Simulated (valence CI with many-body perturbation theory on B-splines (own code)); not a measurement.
Basis-set convergence for Rf II

Calculated by valence CI with perturbative core correlation (CI+MBPT): three valence electrons over a frozen Dirac-Fock core [Rn] 5f14, radial functions for each j: 7 s, 7 p, 8 d, 6 f, 4 g, 1 h, with the one-electron correlation potential Σ1, the two-electron term Σ2, the three-electron term Σ3, Breit, model QED; selected CI, second order for the rest (own B-spline code, finite nucleus).

For open d shells near neutrality this method errs by about 400 cm⁻¹ on average, and by 1,000 to 3,000 in the worst levels.

The reference run has the lowest level 6d 7s2 2D_3/2 and an ionisation energy of 14.5121 eV. Its largest variational space holds 9726 state functions.

Names give the largest LS component (configuration and term), which can be under half, so a name can repeat, a term be missing and a line seem to break the LS rules; names also repeat where a configuration has a term twice.

Changed runs:
A. basis 6 s, 6 p, 5 d, 5 f, 1 g
B. basis 5 s, 5 p, 4 d, 4 f

Excitation energies of the reference run in cm⁻¹, and shifts in cm⁻¹:

```csv
Level,Reference,A,B
6d 7s2 2D_5/2,6604,-14,-19
6d2 7s 4F_3/2,13810,+91,+126
6d2 7s 4F_5/2,15807,+87,+139
7s2 7p 2P°_1/2,19216,-122,-292
6d2 7s 4F_7/2,19346,+59,+89
6d2 7s 4P_1/2,22515,+166,+101
6d2 7s 4F_9/2,22945,+70,+132
6d2 7s 4P_5/2,24741,+177,+299
6d2 7s 4P_3/2,25325,+135,+82
6d2 7s 2F_5/2,27577,+151,+359
6d2 7s 2D_3/2,27966,+206,+341
6d 7s 7p 4F°_3/2,28760,-53,-152
Ionisation energy (eV),14.5121,-0.0221,-0.0533
```

Timing: 3 timed runs behind this took 2.2 to 3 min of wall time each, on one thread of Arm Neoverse N1. The hosts were shared with other jobs.
